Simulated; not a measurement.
The mean radii <r> (bohr) of the occupied orbitals of an atom or ion are listed with their occupations. All-electron calculation, Dirac Kohn-Sham, BLYP, spin-unpolarised, spherical densities, finite nucleus; Fermi nuclear charge, rms radius of each element as measured or else 0.836 A^(1/3) + 0.57 fm. Program: a radial shooting solver on a logarithmic mesh with Libxc functionals.

| orbital | occ. | <r> |
|---|---|---|
| 1s1/2 | 2 | 0.01388 |
| 2s1/2 | 2 | 0.05750 |
| 2p1/2 | 2 | 0.04660 |
| 2p3/2 | 4 | 0.05668 |
| 3s1/2 | 2 | 0.1496 |
| 3p1/2 | 2 | 0.1405 |
| 3p3/2 | 4 | 0.1586 |
| 3d3/2 | 4 | 0.1368 |
| 3d5/2 | 6 | 0.1422 |
| 4s1/2 | 2 | 0.3247 |
| 4p1/2 | 2 | 0.3229 |
| 4p3/2 | 4 | 0.3584 |
| 4d3/2 | 4 | 0.3548 |
| 4d5/2 | 6 | 0.3653 |
| 4f5/2 | 6 | 0.3528 |
| 4f7/2 | 8 | 0.3579 |
| 5s1/2 | 2 | 0.6515 |
| 5p1/2 | 2 | 0.6700 |
| 5p3/2 | 4 | 0.7291 |
| 5d3/2 | 1 | 0.7750 |

Name the element and its charge. Open shells, if any, fill j = l - 1/2 first.

Answer. Z = 91, protactinium, charge +22: Pa22+ in [Xe] 4f14 5d1. The 1s radius gives Z: for a bare nucleus <r> = (2 gamma + 1)/(2Z) with gamma = sqrt(1 - (Z/c)^2), 0.01371 bohr for Z = 91, and screening makes it slightly larger (0.01388 here). The occupations add up to 69, and the charge is Z minus that.

Timing: the calculation behind this took 0.16 s of wall time on one thread (processor not recorded).
